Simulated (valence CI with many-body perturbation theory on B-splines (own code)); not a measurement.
**Db⁷³⁺: electric-dipole lines**

Computed by valence CI with perturbative core correlation (CI+MBPT): four valence electrons over a frozen Dirac-Fock core [Ar] 3d10, a basis of 11 s, 11 p, 9 d, 7 f, 5 g, 2 h, 1 i functions for each j, with the one-electron correlation potential Σ1, the two-electron term Σ2, the three-electron term Σ3, Breit, model QED; selected CI, second order for the rest (own B-spline code, finite nucleus).

No measured spectrum was set against this ion. As an estimate, large intervals hold to a few tenths of a per cent, small ones and those within an open d or f shell to about a per cent.

Lines 201 to 250 of 254 in falling wavelength, among levels below 144.60 Ry, chosen from the strongest by gf and those to the six lowest levels. Wavelengths and rates use the calculated energies. Electric multipoles are in the length gauge, E1 and E2 with the static RPA response of the core. Weak lines are less certain than strong ones. Lines between different terms over intervals too small for the method are left out, as are lines whose strength nearly cancels. The highest levels of a list are the least certain.

Levels are named by their leading jj configuration (3d3/2^4 stands for four electrons in 3d with j = 3/2), which in mixed levels can hold well under half, so a name can repeat and another be missing. Letters in brackets count levels of one name in rising energy.

```tsv
λ vac (nm)	Upper	Lower	A (s⁻¹)	log gf	Branch %
1.317	(4s 4p1/2 4p3/2 4d3/2) J=3 [c]	(4s 4p1/2^2 4p3/2) J=2	8.55e+12	0.19	46.4
1.316	(4s 4p1/2 4p3/2 4d3/2) J=2 [d]	(4s 4p1/2^2 4p3/2) J=1	1.65e+13	0.33	45.8
1.314	(4s^2 4p3/2 4d3/2) J=0	(4s^2 4p1/2 4p3/2) J=1	2.09e+13	-0.27	100.0
1.314	(4s^2 4p3/2 4d3/2) J=1	(4s^2 4p1/2 4p3/2) J=1	1.94e+13	0.18	87.5
1.313	(4s 4p1/2 4p3/2 4d3/2) J=0 [b]	(4s 4p1/2^2 4p3/2) J=1	2.15e+13	-0.26	66.1
1.311	(4s^2 4p1/2 4d3/2) J=1	(4s^2 4p1/2^2) J=0	2.94e+13	0.36	99.9
1.297	(4s^2 4d3/2^2) J=2	(4s^2 4p1/2 4d3/2) J=2	1.90e+13	0.38	44.2
1.290	(4s 4p1/2 4p3/2 4d5/2) J=2 [a]	(4s^2 4p1/2 4d3/2) J=2	1.90e+11	-1.63	5.4
1.288	(4s 4p1/2 4p3/2 4d3/2) J=1 [d]	(4s 4p1/2^2 4p3/2) J=2	1.56e+11	-1.94	0.4
1.285	(4s 4p1/2 4p3/2 4d3/2) J=2 [d]	(4s 4p1/2^2 4p3/2) J=2	1.10e+12	-0.87	3.1
1.279	(4s 4p1/2 4p3/2 4d5/2) J=3 [a]	(4s^2 4p1/2 4d3/2) J=2	3.29e+08	-4.25	0.0
1.270	(4s 4p1/2 4p3/2 4d5/2) J=3 [b]	(4s^2 4p1/2 4d3/2) J=2	1.38e+09	-3.63	0.0
1.267	(4s 4p1/2 4p3/2 4d5/2) J=1 [a]	(4s^2 4p1/2 4d3/2) J=2	6.15e+10	-2.35	3.0
1.262	(4s 4p1/2 4p3/2 4d5/2) J=2 [b]	(4s^2 4p1/2 4d3/2) J=2	5.12e+11	-1.21	10.6
1.255	(4s 4p1/2 4p3/2 4d5/2) J=3 [c]	(4s^2 4p1/2 4d3/2) J=2	1.80e+09	-3.53	0.0
1.249	(4s 4p1/2 4p3/2 4d5/2) J=1 [b]	(4s^2 4p1/2 4d3/2) J=2	2.93e+09	-3.69	0.0
1.237	(4s 4p1/2 4p3/2 4d5/2) J=1 [c]	(4s^2 4p1/2 4d3/2) J=2	1.11e+10	-3.12	0.2
1.234	(4s 4p1/2 4p3/2 4d5/2) J=2 [c]	(4s^2 4p1/2 4d3/2) J=2	5.64e+09	-3.19	0.0
1.232	(4s 4p1/2 4p3/2 4d5/2) J=3 [d]	(4s^2 4p1/2 4d3/2) J=2	4.65e+09	-3.13	0.0
1.228	(4s 4p1/2 4p3/2 4d5/2) J=2 [d]	(4s^2 4p1/2 4d3/2) J=2	5.86e+08	-4.18	0.0
1.226	(4s^2 4d3/2^2) J=2	(4s 4p1/2^2 4p3/2) J=1	8.88e+09	-3.00	0.0
1.220	(4s 4p1/2 4p3/2 4d5/2) J=2 [a]	(4s 4p1/2^2 4p3/2) J=1	1.25e+10	-2.86	0.4
1.207	(4s^2 4d3/2^2) J=0	(4s 4p1/2^2 4p3/2) J=1	3.96e+09	-4.06	0.0
1.199	(4s 4p1/2 4p3/2 4d5/2) J=1 [a]	(4s 4p1/2^2 4p3/2) J=1	3.61e+11	-1.63	17.6
1.199	(4s^2 4d3/2^2) J=2	(4s 4p1/2^2 4p3/2) J=2	1.36e+09	-3.84	0.0
1.194	(4s 4p1/2 4p3/2 4d5/2) J=2 [b]	(4s 4p1/2^2 4p3/2) J=1	2.10e+11	-1.65	4.4
1.193	(4s 4p1/2 4p3/2 4d5/2) J=2 [a]	(4s 4p1/2^2 4p3/2) J=2	1.08e+11	-1.94	3.1
1.183	(4s 4p1/2 4p3/2 4d5/2) J=3 [a]	(4s 4p1/2^2 4p3/2) J=2	2.18e+11	-1.49	9.3
1.183	(4s 4p1/2 4p3/2 4d5/2) J=1 [b]	(4s 4p1/2^2 4p3/2) J=1	7.13e+10	-2.35	1.0
1.181	(4s^2 4p3/2 4d5/2) J=2	(4s^2 4p1/2 4p3/2) J=2	3.13e+10	-2.49	2.8
1.175	(4s 4p1/2 4p3/2 4d5/2) J=3 [b]	(4s 4p1/2^2 4p3/2) J=2	8.92e+10	-1.89	2.3
1.173	(4s 4p1/2 4p3/2 4d5/2) J=1 [a]	(4s 4p1/2^2 4p3/2) J=2	7.78e+09	-3.32	0.4
1.173	(4s^2 4p3/2 4d5/2) J=2	(4s^2 4p1/2 4p3/2) J=1	9.05e+09	-3.03	0.8
1.172	(4s 4p1/2 4p3/2 4d5/2) J=1 [c]	(4s 4p1/2^2 4p3/2) J=1	7.47e+09	-3.34	0.1
1.171	(4s 4p1/2 4p3/2 4d5/2) J=0	(4s 4p1/2^2 4p3/2) J=1	1.10e+12	-1.65	28.9
1.169	(4s 4p1/2 4p3/2 4d5/2) J=2 [c]	(4s 4p1/2^2 4p3/2) J=1	2.66e+09	-3.56	0.0
1.169	(4s 4p1/2 4p3/2 4d5/2) J=2 [b]	(4s 4p1/2^2 4p3/2) J=2	1.67e+11	-1.77	3.5
1.164	(4s 4p1/2 4p3/2 4d5/2) J=2 [d]	(4s 4p1/2^2 4p3/2) J=1	1.21e+11	-1.91	0.8
1.163	(4s 4p1/2 4p3/2 4d5/2) J=3 [c]	(4s 4p1/2^2 4p3/2) J=2	2.09e+11	-1.53	1.4
1.161	(4s^2 4p3/2 4d5/2) J=3	(4s^2 4p1/2 4p3/2) J=2	1.04e+10	-2.83	0.3
1.158	(4s 4p1/2 4p3/2 4d5/2) J=1 [b]	(4s 4p1/2^2 4p3/2) J=2	1.18e+11	-2.15	1.7
1.154	(4s^2 4p3/2 4d5/2) J=1	(4s^2 4p1/2 4p3/2) J=2	8.68e+10	-2.28	4.3
1.147	(4s^2 4p3/2 4d5/2) J=1	(4s^2 4p1/2 4p3/2) J=1	1.76e+10	-2.98	0.9
1.147	(4s 4p1/2 4p3/2 4d5/2) J=1 [c]	(4s 4p1/2^2 4p3/2) J=2	1.26e+10	-3.13	0.2
1.145	(4s 4p1/2 4p3/2 4d5/2) J=2 [c]	(4s 4p1/2^2 4p3/2) J=2	1.09e+10	-2.97	0.1
1.143	(4s 4p1/2 4p3/2 4d5/2) J=3 [d]	(4s 4p1/2^2 4p3/2) J=2	5.27e+10	-2.14	0.4
1.140	(4s 4p1/2 4p3/2 4d5/2) J=2 [d]	(4s 4p1/2^2 4p3/2) J=2	2.05e+11	-1.70	1.3
0.9503	(4p1/2^2 4p3/2 4d3/2) J=2	(4s^2 4p1/2 4p3/2) J=2	2.45e+09	-3.78	0.0
0.9455	(4p1/2^2 4p3/2 4d3/2) J=2	(4s^2 4p1/2 4p3/2) J=1	5.16e+09	-3.46	0.1
0.9413	(4p1/2^2 4p3/2 4d3/2) J=0	(4s^2 4p1/2 4p3/2) J=1	6.95e+09	-4.03	0.1
```

Question: How does gf follow from A for the line at 1.270 nm?

Answer: gf = 1.4992 × (2J+1)_upper × A / σ², with σ = 7876876 cm⁻¹ and 2J+1 = 7: gf = 0.000234.

The calculation behind this took 3.6 min on one thread of Arm Neoverse V1. The host was shared, so the time is rough.
